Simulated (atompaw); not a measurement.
**Varying the PAW (atompaw) potential for germanium**

Base potential:

* Element: germanium (Ge)
* Generator: atompaw 4.2.0.5
* Type: PAW
* Functional: PBE
* Relativity: scalar-relativistic
* Frozen core: [Ar] 3d10
* Valence charge: 4
* Reference configuration: 4s2 4p1.5 (charge +0.5)
* Partial waves: 4s (bound): rc 1.90 bohr; 4s channel at 2.15 Ry: rc 1.90 bohr; 4p (bound): rc 2.10 bohr; 4p channel at 1.1 Ry: rc 2.10 bohr; 4d channel at -0.05 Ry: rc 2.10 bohr; 4d channel at 0.65 Ry: rc 2.10 bohr
* Local potential: ultrasoft scheme with l = 3 at 0 Ry, radius 1.55 bohr
* Core correction: smooth core density matched at 1.25 bohr
* Augmentation charge: besselshape compensation charge, radius 1.75 bohr; PAW radius 2.10 bohr; waves and projectors: custom rrkj gramschmidtortho

All-electron outer shells of the reference configuration (PBE, scalar-relativistic, ld1.x):

```
shell  level (eV)  outermost node (bohr)  outermost maximum (bohr)
   4s      -15.60                   0.77                      1.73
   4p       -7.38                   0.82                      2.14
```

Cutoffs, loose and tight: the cutoffs (Ry, on a coarse ladder) from which the occupation-weighted sum of valence levels, in a spherical-Bessel basis at the reference potential, stays within 10 and 1 mRy of its value at 400 Ry. They see the waves, projectors and local potential, not the compensation charge or the core. A dash means not determined.

A true bound ghost makes a file unfit for plane-wave use even where its test errors are small: the radial tests pick states by their node count and pass the ghost by.

```csv
change,outcome,"cutoff, loose","cutoff, tight",bound ghosts
base,generated,8 Ry,12 Ry,d
wave 4s channel at 2.15 Ry: rc 1.90 bohr becomes 4s channel at 2.15 Ry: rc 1.08 bohr,failed: atompaw: The overlap operator has at least one negative eigenvalue!,–,–,–
wave 4s channel at 2.15 Ry: rc 1.90 bohr becomes 4s channel at 2.15 Ry: rc 1.22 bohr,failed: atompaw: The overlap operator has at least one negative eigenvalue!,–,–,–
wave 4s channel at 2.15 Ry: rc 1.90 bohr becomes 4s channel at 2.15 Ry: rc 1.28 bohr,failed: atompaw: The overlap operator has at least one negative eigenvalue!,–,–,–
wave 4s channel at 2.15 Ry: rc 1.90 bohr becomes 4s channel at 2.15 Ry: rc 1.42 bohr,generated,8 Ry,15 Ry,d
wave 4s channel at 2.15 Ry: rc 1.90 bohr becomes 4s channel at 2.15 Ry: rc 1.54 bohr,generated,8 Ry,15 Ry,d
wave 4s channel at 2.15 Ry: rc 1.90 bohr becomes 4s channel at 2.15 Ry: rc 1.64 bohr,generated,8 Ry,12 Ry,d
wave 4s channel at 2.15 Ry: rc 1.90 bohr becomes 4s channel at 2.15 Ry: rc 1.70 bohr,generated,8 Ry,12 Ry,d
wave 4s channel at 2.15 Ry: rc 1.90 bohr becomes 4s channel at 2.15 Ry: rc 1.86 bohr,generated,8 Ry,12 Ry,d
wave 4s channel at 2.15 Ry: rc 1.90 bohr becomes 4s channel at 2.15 Ry: rc 1.94 bohr,generated,8 Ry,12 Ry,d
wave 4s channel at 2.15 Ry: rc 1.90 bohr becomes 4s channel at 2.15 Ry: rc 2.02 bohr,generated,8 Ry,12 Ry,d
```

Timing: 11 timed runs behind this (3 unconverged or failed) lasted 2.2 to 2.5 s of wall time each (median 2.5 s), on one thread (processor not recorded).
